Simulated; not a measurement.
Program: an electronic-structure code.

The input (input.yaml):

```yaml
crystal:
  periodic: [false, false, false]
  atoms:
    - { symbol: Sn, position_ang: [-0.023527, -0.093483, -0.159724] }
    - { symbol: Cl, position_ang: [-0.014577, 0.149255, 2.213238] }
    - { symbol: H, position_ang: [1.613143, 0.160679, -0.516001] }
    - { symbol: O, position_ang: [-0.97329, 1.549769, -0.693251] }
    - { symbol: H, position_ang: [-1.935224, 1.651938, -0.381848] }
    - { symbol: C, position_ang: [-1.12582, -1.953016, -0.746251] }
    - { symbol: H, position_ang: [-1.352425, -2.505208, 0.191517] }
    - { symbol: H, position_ang: [-2.053073, -1.716596, -1.355842] }
    - { symbol: H, position_ang: [-0.499507, -2.611105, -1.391631] }
basis:
  gaussian: { orbitals: def2-SVP }
hamiltonian:
  xc: cam_b3lyp
md:
  timestep: 0.5
  n_steps: 25
  ensemble: nve
  temperature: 100000.0
  initial_velocities: maxwell_boltzmann
  seed: 87233
  masses: [{ species: H, mass: 10.0 }]
```

Launched with:

```bash
$ dft run input.yaml --threads 2 --pin off --max-ram 3072MiB --backend cpu --events-out ev --progress --plain --runs-dir out
```

Q: Is this a sound run?

A: The starting temperature is far beyond what bonds survive. The program accepted the input, but its numbers aren't properties of this system. All steps were run.

```
md step     0: t =     0.00 fs  T = 100000.0 K  F+E_penalty+E_count = -21512.82196418 eV  E_kin = 90.481999 eV  conserved = -21422.33996493 eV  (28 SCF iters)
md step     1: t =     0.50 fs  T = 99865.6 K  F+E_penalty+E_count = -21512.69325362 eV  E_kin = 90.360361 eV  conserved = -21422.33289294 eV  (31 SCF iters)
md step     2: t =     1.00 fs  T = 99191.1 K  F+E_penalty+E_count = -21512.07737879 eV  E_kin = 89.750111 eV  conserved = -21422.32726745 eV  (31 SCF iters)
md step     3: t =     1.50 fs  T = 98061.6 K  F+E_penalty+E_count = -21511.04917431 eV  E_kin = 88.728132 eV  conserved = -21422.32104211 eV  (31 SCF iters)
md step     4: t =     2.00 fs  T = 96571.4 K  F+E_penalty+E_count = -21509.69373630 eV  E_kin = 87.379742 eV  conserved = -21422.31399427 eV  (30 SCF iters)
md step     5: t =     2.50 fs  T = 94825.0 K  F+E_penalty+E_count = -21508.10814072 eV  E_kin = 85.799516 eV  conserved = -21422.30862438 eV  (31 SCF iters)
md step     6: t =     3.00 fs  T = 92906.3 K  F+E_penalty+E_count = -21506.37146721 eV  E_kin = 84.063465 eV  conserved = -21422.30800196 eV  (32 SCF iters)
md step     7: t =     3.50 fs  T = 90845.2 K  F+E_penalty+E_count = -21504.51025179 eV  E_kin = 82.198569 eV  conserved = -21422.31168280 eV  (32 SCF iters)
md step     8: t =     4.00 fs  T = 88628.0 K  F+E_penalty+E_count = -21502.50708485 eV  E_kin = 80.192352 eV  conserved = -21422.31473307 eV  (32 SCF iters)
md step     9: t =     4.50 fs  T = 86261.0 K  F+E_penalty+E_count = -21500.36234453 eV  E_kin = 78.050649 eV  conserved = -21422.31169506 eV  (34 SCF iters)
md step    10: t =     5.00 fs  T = 83839.4 K  F+E_penalty+E_count = -21498.16060258 eV  E_kin = 75.859570 eV  conserved = -21422.30103260 eV  (35 SCF iters)
md step    11: t =     5.50 fs  T = 81562.6 K  F+E_penalty+E_count = -21496.08565669 eV  E_kin = 73.799454 eV  conserved = -21422.28620283 eV  (35 SCF iters)
md step    12: t =     6.00 fs  T = 79679.0 K  F+E_penalty+E_count = -21494.36876371 eV  E_kin = 72.095162 eV  conserved = -21422.27360221 eV  (35 SCF iters)
md step    13: t =     6.50 fs  T = 78389.9 K  F+E_penalty+E_count = -21493.19756707 eV  E_kin = 70.928729 eV  conserved = -21422.26883778 eV  (38 SCF iters)
md step    14: t =     7.00 fs  T = 77765.7 K  F+E_penalty+E_count = -21492.63734532 eV  E_kin = 70.363927 eV  conserved = -21422.27341804 eV  (40 SCF iters)
md step    15: t =     7.50 fs  T = 77723.6 K  F+E_penalty+E_count = -21492.61016019 eV  E_kin = 70.325885 eV  conserved = -21422.28427544 eV  (40 SCF iters)
md step    16: t =     8.00 fs  T = 78073.4 K  F+E_penalty+E_count = -21492.93872571 eV  E_kin = 70.642383 eV  conserved = -21422.29634234 eV  (36 SCF iters)
md step    17: t =     8.50 fs  T = 78595.4 K  F+E_penalty+E_count = -21493.42029921 eV  E_kin = 71.114681 eV  conserved = -21422.30561845 eV  (43 SCF iters)
md step    18: t =     9.00 fs  T = 79106.4 K  F+E_penalty+E_count = -21493.88753159 eV  E_kin = 71.577016 eV  conserved = -21422.31051573 eV  (42 SCF iters)
md step    19: t =     9.50 fs  T = 79490.1 K  F+E_penalty+E_count = -21494.23563272 eV  E_kin = 71.924206 eV  conserved = -21422.31142654 eV  (44 SCF iters)
md step    20: t =    10.00 fs  T = 79696.1 K  F+E_penalty+E_count = -21494.42025311 eV  E_kin = 72.110656 eV  conserved = -21422.30959665 eV  (49 SCF iters)
md step    21: t =    10.50 fs  T = 79723.3 K  F+E_penalty+E_count = -21494.44136753 eV  E_kin = 72.135209 eV  conserved = -21422.30615814 eV  (50 SCF iters)
md step    22: t =    11.00 fs  T = 79601.1 K  F+E_penalty+E_count = -21494.32658508 eV  E_kin = 72.024635 eV  conserved = -21422.30195031 eV  (59 SCF iters)
md step    23: t =    11.50 fs  T = 79373.5 K  F+E_penalty+E_count = -21494.11700878 eV  E_kin = 71.818745 eV  conserved = -21422.29826372 eV  (58 SCF iters)
md step    24: t =    12.00 fs  T = 79081.7 K  F+E_penalty+E_count = -21493.85077645 eV  E_kin = 71.554727 eV  conserved = -21422.29604913 eV  (58 SCF iters)
md step    25: t =    12.50 fs  T = 78752.3 K  F+E_penalty+E_count = -21493.55169409 eV  E_kin = 71.256696 eV  conserved = -21422.29499854 eV  (85 SCF iters)
Total energy: -21493.55184663 eV, -789.8734615111 hartree
Atom 0 at    -0.490007    -0.171663     0.282190 Å, force    -2.314640    -0.371701    -6.011442 eV/Å
Atom 1 at     0.822322     0.417585     1.837823 Å, force     2.628725     1.954393     5.618152 eV/Å
Atom 2 at     1.031537    -0.197142    -0.428678 Å, force     0.943584    -0.096102    -1.616307 eV/Å
Atom 3 at    -1.150599     1.500623    -1.756310 Å, force     1.434712     0.644070     5.474740 eV/Å
Atom 4 at    -0.617952     2.369271    -0.268658 Å, force    -1.311059    -2.050864    -3.422814 eV/Å
Atom 5 at    -0.709175    -2.126178    -0.776574 Å, force    -4.426499     0.758702     2.359743 eV/Å
Atom 6 at    -2.061223    -2.113619    -0.188492 Å, force     2.899367    -0.888214    -0.843121 eV/Å
Atom 7 at    -1.305206    -1.462613    -1.422029 Å, force     0.413660    -0.154826    -1.972199 eV/Å
Atom 8 at     1.079785    -3.352729    -3.323857 Å, force    -0.267848     0.204543     0.413248 eV/Å
Dipole moment:    -0.082964    -0.193950     0.450437 e Å
```

Time and hardware: the CAM-B3LYP/def2-SVP dynamics run behind this (9 atoms in its input) took 77 s of wall time on 2 threads of Arm Neoverse V2, with a peak memory of 0.25 GiB. The host was shared with other jobs. The program was a development build.
